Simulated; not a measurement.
Final energies of [W(O)F4]+ in kcal/mol relative to the state "doublet", each level at its own relaxed geometry (unnamed code in def2-TZVP with def2 ECPs; the program runs unrestricted). A star marks a level that ends at another structure (bonds, symmetry or shape) than PBE0. A few starts can't show that the lowest structure is among them.

The multiplicity alone is fixed; the levels may sit in different spatial states of the open shells.

The structure taken as zero, at PBE0/def2-TZVP with def2 ECPs:

```xyz
6

W     -0.1019    -0.0056    -0.0438
O      1.5826     0.0853     0.6822
F     -0.6051     1.1926    -1.2676
F     -0.4402     1.0708     1.3652
F      0.7871    -1.0509    -1.2166
F     -1.2226    -1.2922     0.4807
```
Charge +1, spin multiplicity 2.

```tsv
state	ends at PBE0 as	PBE	r2SCAN	B3LYP (VWN5)	PBE0
quartet	bonds of the start, five-coordinate with largest angles of 179° and 127°, trans F/O (Cs)	74.1*	67.5*	60.8*	107.4
doublet	bonds of the start, distorted trigonal bipyramidal, trans F/F (C2v)	0.0	0.0	0.0	0.0
```

* quartet, PBE: same bonds, five-coordinate with largest angles of 169° and 138°, trans F/O (Cs); against PBE0: F–W 1.82/1.84 against 1.79/1.81/2.47 Å; O–W 2.32 against 1.87 Å; sorted bond angles differing by up to 24°, perhaps another electronic state.
* quartet, r2SCAN: same bonds, five-coordinate with largest angles of 167° and 138°, trans F/O (Cs); against PBE0: F–W 1.80/1.81/1.82 against 1.79/1.81/2.47 Å; O–W 2.34 against 1.87 Å; sorted bond angles differing by up to 25°, perhaps another electronic state.
* quartet, B3LYP (VWN5): same bonds, five-coordinate with largest angles of 169° and 136°, trans F/O (Cs); against PBE0: F–W 1.81/1.82 against 1.79/1.81/2.47 Å; O–W 2.40 against 1.87 Å; sorted bond angles differing by up to 25°, perhaps another electronic state.

Spin–orbit coupling is left out, which matters for heavy atoms.
